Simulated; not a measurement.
A set of 12 reactions (hydrogenolysis), with CCSD(T)/CBS values in kJ/mol:

| reaction | ΔE |
| --- | --- |
| `NC1(O)C=C1` + H₂ → `NC1C=C1` + H₂O | -67.5 |
| `NC[SiH](Cl)I` + H₂ → `C[SiH](Cl)I` + NH₃ | -120.0 |
| `[NH2][Zn][Br]` + H₂ → `[NH2][ZnH]` + HBr | 134.0 |
| `[CH3][Zn][N]([SiH3])[SiH3]` + H₂ → `[CH3][ZnH]` + `[SiH3]N[SiH3]` | 39.9 |
| `C#CBN=C` + H₂ → `C#C` + `BN=C` | 22.9 |
| `B[CH]([GeH3])C=N` + H₂ → `BCC=N` + GeH₄ | -4.5 |
| `CO[SiH](Cl)OC` + H₂ → `CO[SiH2]OC` + HCl | 92.5 |
| `[Cl][SnH]([Cl])[SeH]` + H₂ → `[Cl][SnH2][SeH]` + HCl | 71.9 |
| `C=CCSC(F)(F)F` + H₂ → `CSC(F)(F)F` + `C=C` | -48.5 |
| `[CH3][GeH2][SiH2]P` + H₂ → `[SiH3]P` + `[CH3][GeH3]` | 1.3 |
| `FC(F)(F)[SeH]` + H₂ → H₂Se + `FC(F)F` | -86.0 |
| `[SiH3]O[SiH](S)Cl` + H₂ → `[SiH3]O[SiH2]S` + HCl | 85.5 |

Program: an electronic-structure code. Geometries: PBE0-D4/def2-TZVP. ΔE: electronic, gas phase. CCSD(T)/CBS is the MP2 limit (def2-TZVPP, def2-QZVPP) plus CCSD(T) − MP2 in def2-TZVPP, frozen cores. This one scheme is used for every species. Functionals use def2-TZVPP. B3LYP here is the variant with VWN-RPA as its local correlation; programs differ in this. Elements past krypton have def2 core potentials. For Br, Ge, I, Se, Sn outer-core shells are correlated without core-valence functions, which leaves a few kJ/mol of doubt a bond. Scalar relativity is left out up to krypton. One conformer a species, not always the lowest.

Give the mean, mean absolute and largest difference (level minus CCSD(T)/CBS, kJ/mol) for: PBE-D4, r2SCAN-D4, PBE0-D4, B3LYP-D4, B2PLYP, PBE, r2SCAN, PBE0, HF/def2-TZVPP, CCSD/def2-TZVPP, CCSD(T)/def2-TZVPP, HF/def2-QZVPP, MP2/def2-QZVPP, SCS-MP2/def2-QZVPP. (An estimate is asked.)

The program gave:
```
             level   mean  mean absolute  largest
            PBE-D4    2.3            6.9    -16.1
         r2SCAN-D4    2.7            5.1     12.4
           PBE0-D4   -1.3            4.1    -12.5
          B3LYP-D4   -1.7            4.2    -12.1
            B2PLYP   -6.2            6.5    -13.1
               PBE   -3.8            6.9    -18.2
            r2SCAN    1.0            4.6     11.5
              PBE0   -6.7            7.3    -19.7
     HF/def2-TZVPP  -21.8           22.4    -50.1
   CCSD/def2-TZVPP   -8.7            8.7    -13.9
CCSD(T)/def2-TZVPP   -3.8            4.4    -11.9
     HF/def2-QZVPP  -21.5           22.4    -51.3
    MP2/def2-QZVPP    5.3            5.3     10.2
SCS-MP2/def2-QZVPP   -0.7            1.6     -6.5
```

The largest T1 diagnostic in the set is 0.016, for `BN=C` (customary mark 0.02).

CCSD(T)/CBS is a level of theory with its own doubt, and the functionals carry their triple-zeta basis error, so these figures describe this set and don't rank the functionals.

Wall times of runs on species here (2 to 14 atoms): PBE-D4/def2-TZVPP single point (35 runs), 0.1 to 23 s each on 2 to 4 threads, plus one NVIDIA H100 GPU for 4 of the runs; r2SCAN-D4/def2-TZVPP single point (35 runs), 0.2 to 25 s each on 2 to 4 threads, plus one NVIDIA H100 GPU for 4 of the runs; PBE0-D4/def2-TZVP relaxation (35 runs), 0.15 s to 4.2 min each on 2 to 4 threads, plus one NVIDIA H100 GPU for 4 of the runs; PBE0-D4/def2-TZVP vibrational analysis (30 runs), 0.15 s to 3.9 min each on 2 to 4 threads, plus one NVIDIA H100 GPU for one of the runs. They ran on various AMD EPYC, Arm Neoverse and Intel Xeon processors (where recorded). Some hosts and some GPUs were shared, so the times are rough. The program was a development build.
